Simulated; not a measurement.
input.yaml

```yaml
crystal:
  periodic: [false, false, false]
  atoms:
    - { symbol: Al, position_ang: [0.134952, -0.551473, -0.53415] }
    - { symbol: O, position_ang: [0.089558, -0.224483, 2.411364] }
    - { symbol: Si, position_ang: [-1.394796, -0.380181, 3.230363] }
    - { symbol: H, position_ang: [-2.38752, -1.183743, 2.433644] }
    - { symbol: H, position_ang: [-1.168243, -1.059332, 4.556211] }
    - { symbol: H, position_ang: [-1.897362, 1.014698, 3.434098] }
    - { symbol: Cl, position_ang: [1.835511, 0.557777, -1.097847] }
    - { symbol: H, position_ang: [-1.339242, -0.072607, -0.820628] }
    - { symbol: Cl, position_ang: [0.531216, -2.574579, 0.241854] }
    - { symbol: H, position_ang: [0.585427, -1.080976, 2.332591] }
basis:
  gaussian: { orbitals: def2-SVP }
hamiltonian:
  xc: pbe
relax:
  f_tol: 0.03
  max_steps: 50
```

Run as:

```bash
$ dft run input.yaml --threads 2 --pin off --max-ram 3072MiB --backend cpu --events-out ev --progress --plain --runs-dir out
```

Hardware: 2 threads of Arm Neoverse V1, on a shared host.

Task: Roughly how long does this run take, and how much memory?

Result: 91 s, with a peak of 0.16 GiB, for 30 ionic steps.
